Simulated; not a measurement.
Isoelectronic series with 53 electrons, all held in the configuration [Kr] 4d10 5s2 5p5, which need not be the ground one along the series. Method: Dirac Kohn-Sham, PBE, spin-unpolarised, spherical densities, finite nucleus; open shells are shared between the two j in proportion to 2j + 1; Fermi nuclear charge, rms radius of each element as measured or else 0.836 A^(1/3) + 0.57 fm; computed with a radial shooting solver on a logarithmic mesh with Libxc functionals. Total energies (hartree) and mean radii <r> (bohr):

ion    E (hartree)   5p3/2   5p1/2
I      -7118.79068   2.516   2.392
Eu10+  -10821.4623   1.264   1.217
Er15+  -13012.0881   1.049   1.008
Ta20+  -15441.2180  0.9019  0.8621
Pt25+  -18120.7928  0.7927  0.7535
Bi30+  -21065.3038  0.7078  0.6685
Ra35+  -24292.1986  0.6397  0.5995
Np40+  -27824.1780  0.5835  0.5422
Cf45+  -31687.7763  0.5363  0.4934
Lr50+  -35917.6803  0.4961  0.4512
Hs55+  -40559.8817  0.4613  0.4140
Og65+  -51327.3880  0.4039  0.3506

Estimate the row of Ce5+.

Answer. E (hartree) -8859.5912; 5p3/2 1.621; 5p1/2 1.563.

Run times: 13 timed runs behind this took 0.21 to 0.24 s of wall time each (median 0.22 s), on one thread (processor not recorded).
